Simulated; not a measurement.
A set of 12 reactions (substitution), with CCSD(T)/CBS values in kJ/mol:

```csv
reaction,ΔE
`FBC[CH2][AlH2]` + NH₃ → `NCBF` + `[CH3][AlH2]`,26.8
`CCC#CCC` + `[SH][K]` → `C[S][K]` + `CC#CCC`,41.1
`O[CH2][SnH2][SH]` + `BO` → `BOCO` + `[SH][SnH3]`,29.6
`CCC(C)CC(C)C` + `[NH2][GaH][CH2]F` → `C[NH][GaH][CH2]F` + `CCCC(C)CC`,44.5
`FC[SiH](F)Cl` + `N=CO` → `O/C=N/CF` + `F[SiH2]Cl`,18.0
`C#CCO` + `NBCl` → `OCNBCl` + `C#C`,25.1
`COBF` + `COCCO` → `COCCOC` + `OBF`,-2.3
`F[CH2][GeH2][SH]` + `[CH2]1[NH][AlH]1` → `FC[N]1[CH2][AlH]1` + `[SH][GeH3]`,-8.6
`FBC[CH2][AlH2]` + H₂Te → `[AlH2][CH2]C[TeH]` + `BF`,34.3
`CCC(C)CC(C)C` + `[CH3][In]([OH])[F]` → `C[O][In]([CH3])[F]` + `CCCC(C)CC`,60.9
`OBOCF` + `C=C(O)S` → `C=C(O)SCF` + `OBO`,-24.8
`C=NCO[SiH3]` + H₂Te → `[SiH3]OC[TeH]` + `C=N`,3.5
```

Calculated with an electronic-structure code (gas phase, PBE0-D4/def2-TZVP geometries, no zero-point term in ΔE). CBS: MP2 limit from def2 TZ/QZ plus the TZ coupled-cluster correction, frozen cores. This one scheme is used for every species. Functionals use def2-TZVPP. B3LYP here is the variant with VWN-RPA as its local correlation; programs differ in this. def2 core potentials past Kr. For Ga, Ge, In, K, Sn, Te outer-core shells are correlated without core-valence functions, which leaves a few kJ/mol of doubt a bond. Scalar relativity is left out up to krypton. Each species was taken in one conformer, which may not be the lowest.

**Question.** Give the mean, mean absolute and largest difference (level minus CCSD(T)/CBS, kJ/mol) for: PBE-D4, r2SCAN-D4, ωB97X-V, ωB97M-V, B2PLYP, PBE, B3LYP, HF/def2-TZVPP, CCSD/def2-TZVPP, HF/def2-QZVPP, MP2/def2-QZVPP, SCS-MP2/def2-QZVPP, MP2/CBS(def2), CCSD/CBS(def2). (Best estimate.)

**Answer.** The calculation gave: 
| level | mean | mean absolute | largest |
| --- | --- | --- | --- |
| PBE-D4 | -1.2 | 4.9 | 11.5 |
| r2SCAN-D4 | 0.2 | 5.2 | 16.5 |
| ωB97X-V | -1.5 | 6.2 | -14.5 |
| ωB97M-V | 0.2 | 4.2 | 11.8 |
| B2PLYP | -2.1 | 5.8 | -10.2 |
| PBE | -1.6 | 6.8 | 13.8 |
| B3LYP | -3.3 | 9.3 | -18.8 |
| HF/def2-TZVPP | -4.7 | 14.7 | -37.3 |
| CCSD/def2-TZVPP | -0.2 | 4.7 | -12.2 |
| HF/def2-QZVPP | -4.7 | 14.6 | -37.5 |
| MP2/def2-QZVPP | 0.8 | 3.2 | 7.0 |
| SCS-MP2/def2-QZVPP | -1.1 | 1.8 | -6.0 |
| MP2/CBS(def2) | 0.8 | 4.1 | 8.9 |
| CCSD/CBS(def2) | 0.0 | 1.8 | -3.8 |

The largest T1 diagnostic in the set is 0.016, for `[CH3][In]([OH])[F]` (customary mark 0.02).

CCSD(T)/CBS is a level of theory with its own doubt, and the functionals carry their triple-zeta basis error, so these figures describe this set and don't rank the functionals.

Wall-clock times of runs on species here (3 to 26 atoms): PBE-D4/def2-TZVPP single point (44 runs), 0.3 to 8.5 s each on 2 to 6 threads, plus one NVIDIA H100 GPU for 4 of the runs; B97M-V/def2-TZVPP single point (32 runs), 0.85 to 12 s each on 2 to 6 threads, plus one NVIDIA H100 GPU for 4 of the runs; PBE0-D4/def2-TZVP relaxation (44 runs), 1.4 s to 3.1 min each on 2 to 6 threads, plus one NVIDIA H100 GPU for 5 of the runs; PBE0-D4/def2-TZVP vibrational analysis (30 runs), 1.5 s to 5.5 min each on 2 to 4 threads, plus one NVIDIA H100 GPU for 2 of the runs. They ran on various AMD EPYC, Arm Neoverse and Intel Xeon processors (where recorded). Some hosts and some GPUs were shared, and the program was a development build.
